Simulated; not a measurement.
All-electron atom: Am29+ in [Kr] 4d10 4f14 5s2 5p4 (the NIST ground configuration). Method: scalar-relativistic Kohn-Sham, PBEsol, spin-polarised, spherical densities, finite nucleus; open shells are filled with parallel spins first (spin-orbit coupling, left out, can overturn this in heavy ions); Fermi nuclear charge, rms radius 5.9048 fm; computed with a radial shooting solver on a logarithmic mesh with Libxc functionals.

Normalised radial functions P(r) = r R(r), r in bohr:

r	4f down	5s up	5p up
0.001717	0.0000	0.2444	0.0166
0.002541	0.0000	0.2914	0.0307
0.003761	0.0000	0.3266	0.0559
0.005566	0.0001	0.3289	0.1000
0.008237	0.0002	0.2667	0.1721
0.01219	0.0010	0.1065	0.2782
0.01804	0.0038	-0.1543	0.4041
0.0267	0.0146	-0.4240	0.4839
0.0392	0.0501	-0.4712	0.3845
0.05801	0.1581	-0.0625	-0.0226
0.08585	0.4285	0.5804	-0.5588
0.1271	0.9429	0.5145	-0.5327
0.188	1.5751	-0.5774	0.4107
0.2783	1.8468	-0.8358	0.9064
0.4118	1.3859	0.7688	-0.3703
0.6095	0.5791	1.6014	-1.5398
0.902	0.1038	0.6688	-0.8744
1.335	0.0052	0.0649	-0.1211
1.976	0.0000	0.0009	-0.0027

4f down: eigenvalue -1213.6 eV, 0 radial nodes, <r> = 0.324 bohr, 90 % of the charge inside 0.496 bohr. 5s up: eigenvalue -1072.3 eV, 4 radial nodes at r = 0.0145, 0.0603, 0.156, 0.350 bohr, <r> = 0.587 bohr, 90 % of the charge inside 0.818 bohr. 5p up: eigenvalue -934.87 eV, 3 radial nodes at r = 0.0571, 0.163, 0.379 bohr, <r> = 0.639 bohr, 90 % of the charge inside 0.893 bohr.

Timing: the run behind this needed 0.24 s of wall time on one thread (processor not recorded).
